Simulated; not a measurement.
Gas-phase reaction R1 → P1 + P2, each structure at its B3LYP-D3(BJ)/def2-TZVP stationary point, reached from a drawn start (curvature not checked).
R1, H9NOSi2 (SMILES O.[SiH3]N[SiH3]) (charge 0, multiplicity 1):
```xyz
13

Si     1.36497    -0.94158     0.44137
N      0.15675    -0.32065    -0.65131
Si    -1.57076    -0.49080    -0.48913
H      2.65863    -0.29610     0.13320
H      0.92220    -0.60981     1.81340
H      1.53376    -2.41313     0.34859
H      0.47659    -0.20857    -1.60622
H     -2.05222    -1.86202    -0.79007
H     -2.22886     0.45595    -1.41419
H     -1.90836    -0.17740     0.91670
O      0.32478     2.61163     0.24019
H      0.29247     1.70262    -0.09684
H      0.03015     2.54987     1.15431
```
P1, H4OSi (SMILES O[SiH3]) in its eclipsed form, a torsional saddle rather than the staggered minimum (charge 0, multiplicity 1, Z-matrix in Å and degrees):
```
Si
O 1 1.6534
H 2 0.9587 1 118.61
H 1 1.4799 2 109.46 3 120.46
H 1 1.4799 4 108.83 2 -119.60
H 1 1.4846 4 109.30 5 -119.30
```
P2: H5NSi (SMILES N[SiH3]), charge 0, multiplicity 1.

P less R. No zero-point or thermal terms. One arrangement of each flexible species, with no search for the lowest. No counterpoise correction.

Correlated levels freeze the cores. CBS: X⁻³ extrapolation of the correlation energy, Hartree–Fock from the larger set.

The values were computed with an electronic-structure code. Each number belongs to the level named beside it.

### Question
Estimate the reaction energy that revPBE/def2-TZVPPD returns for this input.

### Answer
-0.25 eV

### Question
What is the computed reaction energy (MP2/CBS(aug-cc-pV(T+d)Z, aug-cc-pV(Q+d)Z) + ΔCCSD(T)/aug-cc-pV(D+d)Z)?

### Answer
-0.12 eV

### Question
What is the computed reaction energy (CCSD/aug-cc-pV(D+d)Z)?

### Answer
-0.02 eV
